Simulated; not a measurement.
Mg4+, 8 electrons, occupied as [He] 2s2 2p4.

All-electron calculation, non-relativistic Kohn-Sham, r2SCAN, spin-polarised, spherical densities, point nucleus; open shells are filled with parallel spins first; meta-GGA in the generalised Kohn-Sham scheme. Program: a radial shooting solver on a logarithmic mesh with Libxc functionals.

Energy parts (hartree):
part                      energy
total                 -192.18534
kinetic                191.94173
electron-nucleus      -435.67075
Hartree                 65.66644
exchange-correlation   -14.12276

Orbitals (lengths in bohr, moments of r in powers of bohr):
orbital	occ.	eigenvalue (hartree)	<r>
1s up	1	-50.24361	0.1309
1s down	1	-50.10178	0.1305
2s up	1	-6.11537	0.6445
2s down	1	-5.83525	0.6553
2p up	3	-4.90737	0.5998
2p down	1	-4.58139	0.6163

The highest occupied level is 2p down at -124.67 eV. The spin density at the nucleus is -0.119 e/bohr^3 (1s -2.098, 2s 1.978), a Fermi contact field of -6.26 T. Virial ratio -V/T = 2.00127. Summed over all electrons, <r^2> = 2.858 bohr^2, which gives a Langevin (diamagnetic) susceptibility term of -2.26 x 10^-6 cm^3/mol. The electron density at the nucleus is 1103 e/bohr^3. For comparison, the ionisation energy in NIST's Atomic Spectra Database is 141.33 eV (semi-empirical). In exact Kohn-Sham theory the highest level is minus the ionisation energy, but local and semilocal functionals leave it too shallow, through self-interaction and a potential that decays too fast; potentials with the right tail come closer. The density falls to 0.001 e/bohr^3 at r = 1.88 bohr. Spin moment in Bohr magnetons: 2.

Cost: the run behind this took 0.06 s of wall time on one thread (processor not recorded).
